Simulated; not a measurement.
Ideal-gas functions of `[OH][Sn]([OH])([Br])[Br]` at 400 K and 1 bar, from a frequency run at PBE0-D4/def2-TZVP.

Molar mass 312.53 g/mol, point group C1 (symmetry number 1), electronic degeneracy 1, moments of inertia 341.683, 720.155, 896.814 u Å². Harmonic wavenumbers (cm⁻¹, unscaled): 63, 88, 119, 142, 146, 158, 198, 254, 288, 644, 659, 865, 896, 3863, 3880.

Use S(trans) = R[1.5 ln M + 2.5 ln T − 1.1517]; rotational temperatures θ = 24.2544 K / I; S(rot) = R[ln(√π/σ · √(T³/θAθBθC)) + 1.5]; for each mode x = 1.438777 ν̃/T, S = R[x/(eˣ − 1) − ln(1 − e⁻ˣ)] and H = RT x/(eˣ − 1); 1 cm⁻¹ = 0.0119627 kJ/mol; R = 8.31446 J/(mol·K).

**Question.** By hand: the entropy, in J/(mol·K).

**Answer.** Translation 186.6. Rotation: θ = 0.071, 0.0337, 0.027 K, giving 132.1. Vibration, mode by mode: 20.68, 17.91, 15.43, 13.99, 13.76, 13.12, 11.31, 9.35, 8.38, 2.97, 2.85, 1.58, 1.45, 0.00, 0.00, in all 132.8. Electronic 0.0. Sum 451.5 J/(mol·K).

**Question.** By hand: H − E and G − E in kJ/mol, counted from the electronic energy.

**Answer.** Zero-point energy ½ × 12263 × 0.0119627 = 73.3; thermal vibration 24.8; translation, rotation and pV give 4 RT = 13.3. H − E = 111.4 kJ/mol, and G − E = 111.4 − 400 × 451.5/1000 = -69.2 kJ/mol.

Vibration gives 29 % of the entropy, 81.8 J/(mol·K) of it from the modes under 150 cm⁻¹: soft modes count most, and the harmonic formula is weakest for them. The sum counts one conformer and one mirror image; others add a mixing term.

Wall times of runs on this molecule (7 atoms): PBE0-D4/def2-TZVP relaxation, 2 min; PBE0-D4/def2-TZVP vibrational analysis, 3.4 min. They ran on 4 threads of Arm Neoverse V2. The hosts were shared with other jobs. The program was a development build.
